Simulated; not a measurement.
Results of a calculation; reference values are marked as such.
Ionisation of Rn10+, [Xe] 4f14 5d8, to Rn11+, [Xe] 4f14 5d7, under several functionals. Scalar-relativistic Kohn-Sham, spin-unpolarised, spherical densities, point nucleus; a radial shooting solver on a logarithmic mesh with Libxc functionals.

functional	E(Rn10+) (hartree)	Exc (hartree)	IE (eV)	-e(HOMO) (eV)	<r> HOMO (bohr)	IE error (eV)
AM05	-23517.5642	-402.5953	199.54	188.75	1.001	+4.5
Wu-Cohen GGA	-23527.7925	-412.7385	199.52	188.72	1.001	+4.5
exchange-only B88	-23526.1353	-411.0347	197.87	187.09	1.003	+2.9
PBE	-23529.2658	-414.2145	199.49	188.70	1.002	+4.5
exchange-only PBE	-23524.3883	-409.2903	197.83	187.05	1.004	+2.8
LDA (Slater exchange, Perdew-Zunger correlation)	-23516.9111	-401.9261	199.71	188.91	1.002	+4.7

NIST Atomic Spectra Database: 195 eV (theoretical). Closest: exchange-only PBE. The Delta-SCF values span 1.88 eV, the total energies 12.35 hartree. The highest occupied level is 5d. Spin polarisation and multiplet splitting are left out, so open shells lie too high by an amount that depends on their filling. Spin-orbit splitting is averaged out at the scalar-relativistic level.

Beside tabulated values, note that spin-unpolarised runs miss the spin-polarisation part of the exchange energy of open shells, and scalar-relativistic runs lack spin-orbit coupling.

Run times: 12 timed runs behind this took 0.16 to 0.18 s of wall time each (median 0.17 s), on one thread (processor not recorded).
